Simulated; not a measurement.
Calculated with an electronic-structure code (gas phase, PBE0-D4/def2-TZVP geometries, no zero-point term in ΔE). CCSD(T)/CBS adds triple-zeta CCSD(T) − MP2 to the extrapolated MP2 energy (def2 sets, frozen cores). DFT in def2-TZVPP. B3LYP here is the variant with VWN-RPA as its local correlation; programs differ in this. HSE06 is defined as in plane-wave codes. Elements past krypton have def2 core potentials. For In, Se outer-core shells are correlated without core-valence functions, which leaves a few kJ/mol of doubt a bond. Scalar relativity is left out up to krypton.

Consider the redistribution: `C[B](C)[InH2]` + `B[SeH]` → `BB(C)C` + `[SeH][InH2]`.

Is it downhill or uphill in electronic energy at CCSD(T)/CBS, and by how much? (An estimate is asked.)

Computed: Downhill: ΔE = -7.2 kcal/mol.

What do these levels give: r2SCAN-D4, HSE06-D4, PBE-QIDH, B3LYP, MP2/def2-SVP, CCSD/def2-SVP? (An estimate is asked.)

The program gave: r2SCAN-D4 -8.4, HSE06-D4 -8.0, PBE-QIDH -7.7, B3LYP -9.3, MP2/def2-SVP -7.3, CCSD/def2-SVP -7.7 kcal/mol.

What do rigid-rotor, harmonic-oscillator terms from PBE0-D4/def2-TZVP frequencies (298.15 K, 1 bar) make of the CCSD(T)/CBS value? (An estimate is asked.)

Computed: ΔZPE = -0.2 kcal/mol, ΔH = -7.4 kcal/mol, ΔS = 2 J/(mol·K), ΔG = -7.5 kcal/mol.

Largest T1 diagnostic among the species: 0.013.

In def2-TZVPP, CCSD(T) changes the Hartree–Fock value by +7.9 kcal/mol (the triples alone add +1.0 kcal/mol) and MP2 changes it by +8.4 kcal/mol. From BLYP to BHLYP (50 % exact exchange), in def2-TZVPP and without D4, ΔE moves by −2.4 kcal/mol. Leaving LDA and LC-ωPBE aside and taking each functional with its dispersion term where it has one, the values, not all of them listed here, spread over 4.1 kcal/mol, from BHLYP-D4 to revPBE-D4. LDA lies +1.5 kcal/mol from PBE without D4.

Wall-clock times of runs on species here (5 to 12 atoms): revPBE-D4/def2-TZVPP single point (4 runs), 1 to 2 s each; PBE-D4/def2-TZVPP single point (4 runs), 1.3 to 2.6 s each; BHLYP-D4/def2-TZVPP single point (4 runs), 1.4 to 4.3 s each; r2SCAN-D4/def2-TZVPP single point (4 runs), 2.3 to 4.8 s each; PBE0-D4/def2-TZVP relaxation (4 runs), 9.5 to 35 s each; PBE0-D4/def2-TZVP vibrational analysis (4 runs), 31 s to 2.4 min each. They ran on 2 to 4 threads of Arm Neoverse V2 or Intel Xeon Platinum 8581C (where recorded). Some hosts were shared, so the times are rough. The program was a development build.
